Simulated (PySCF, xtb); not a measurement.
C3H10Si3, SMILES C[SiH2][SiH2]C#C[SiH3].

GFN2-xTB (xtb 6.7.1) at its own geometry gives an orbital gap of 3.62 eV and a dipole moment of 0.53 D.

Coordinates come from a PBE0-D3(BJ)/def2-SVP optimisation. This is a generated structure with no PubChem entry under its InChIKey; it may be hypothetical. Other conformers were not sampled.

Task: What does PBE/def2-TZVP in PySCF give? (Estimate from the structure and the level; the computed values follow.)

Result: gap 4.91 eV (levels -6.53 and -1.63 eV), dipole 1.00 D.
